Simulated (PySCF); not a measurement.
Isomers of C6H10O, one GFN2-xTB conformer each. Single-point energies are computed at PBE0/pcSseg-1 (PySCF, gas phase, no added dispersion term), electronic only.

```csv
SMILES,GFN2-xTB relative energy (kJ/mol)
COC1C(C)=C1C,205.9
C=C[C@]1(C)CCO1,114.1
C=CC(=C)COC,167.4
CO/C=C/C1CC1,126.2
O=CC1CCCC1,0.0
```

Conformers: `[CH3:1][O:2][CH:3]1[C:4]([CH3:5])=[C:6]1[CH3:7]` with C1–O2–C3–C4 145°; `[CH2:1]=[CH:2][C@:3]1([CH3:4])[CH2:5][CH2:6][O:7]1` with C1–C2–C3–C4 -119°; `[CH2:1]=[CH:2][C:3](=[CH2:4])[CH2:5][O:6][CH3:7]` with C1–C2–C3–C4 180°, C2–C3–C5–O6 180°, C3–C5–O6–C7 180°; `[CH3:1][O:2]/[CH:3]=[CH:4]/[CH:5]1[CH2:6][CH2:7]1` with C1–O2–C3–C4 0°, C3–C4–C5–C6 71°; `[O:1]=[CH:2][CH:3]1[CH2:4][CH2:5][CH2:6][CH2:7]1` with O1–C2–C3–C4 9°, C2–C3–C4–C5 109°, C3–C4–C5–C6 33°, C4–C5–C6–C7 -42°, C5–C6–C7–C3 35°.

Task: What does PBE0/pcSseg-1 give for the same structures?

Result: 
| SMILES | PBE0/pcSseg-1 E (Eh) | PBE0/pcSseg-1 (kJ/mol) | GFN2-xTB (kJ/mol) | point group |
| --- | --- | --- | --- | --- |
| O=CC1CCCC1 | -309.47345 | 0.0 | 0.0 | C1 |
| C=C[C@]1(C)CCO1 | -309.42027 | 139.6 | 114.1 | C1 |
| C=CC(=C)COC | -309.41187 | 161.7 | 167.4 | Cs |
| CO/C=C/C1CC1 | -309.40877 | 169.8 | 126.2 | C1 |
| COC1C(C)=C1C | -309.38736 | 226.0 | 205.9 | C1 |

Both levels put the same isomer lowest; measured from each level's own lowest isomer, the values differ by up to 43.6 kJ/mol (CO/C=C/C1CC1: 126.2 against 169.8). As drawn, the lowest has a C=O bond, which the highest lacks; the highest has a three-membered ring and a C=C bond outside aromatic rings, which the lowest lacks. Neighbours about 10 kJ/mol apart or less (C=CC(=C)COC and CO/C=C/C1CC1) can change places with a better method, another conformer or zero-point energy.

Task: Which frontier levels, dipoles and rotational constants go with these structures?

Result: 
```
         SMILES  HOMO (eV, PBE0/pcSseg-1)  LUMO (eV)  dipole (D)     A, B, C (MHz)
     O=CC1CCCC1                     -7.34      -0.51        2.79  5122, 2024, 1688
C=C[C@]1(C)CCO1                     -7.22       0.46        1.89  3739, 2540, 2039
    C=CC(=C)COC                     -6.75      -0.73        1.27  4999, 1556, 1205
   CO/C=C/C1CC1                     -6.35       0.78        0.98  8175, 1210, 1132
   COC1C(C)=C1C                     -6.79       0.79        1.60  3400, 2043, 1373
```

Timing: 5 timed runs behind this (PBE0/pcSseg-1 NMR shielding; inputs of 17 atoms) took 18 to 32 s of wall time each (median 23 s), on one thread of various Arm Neoverse processors (where recorded). Some hosts were shared with other jobs.
